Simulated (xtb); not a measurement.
The xtb input:
```
$ xtb mol.xyz --gfn 0 --chrg -1 --uhf 1 --etemp 3000 --json

# file mol.xyz
6

C     -1.14762513     0.02603731     0.00494983
C      0.34331707    -0.39971770     0.11496049
N      1.35031630     0.27156055    -0.09560609
H     -1.65947905    -0.62089377    -0.72103085
H     -1.64071404    -0.11653138     0.97659776
H     -1.32617261     1.07858365    -0.30578618
```

### Question
What does this run give for the total energy (a free energy at this electronic temperature), partial charges in atom order?

### Answer

| Item | Value |
|---|---|
| total energy (a free energy at this electronic temperature) | -10.214120 Ha |
| partial charges in atom order | C1 -0.29, C2 0.26, N3 -0.98, H4 -0.02, H5 -0.02, H6 0.04 |
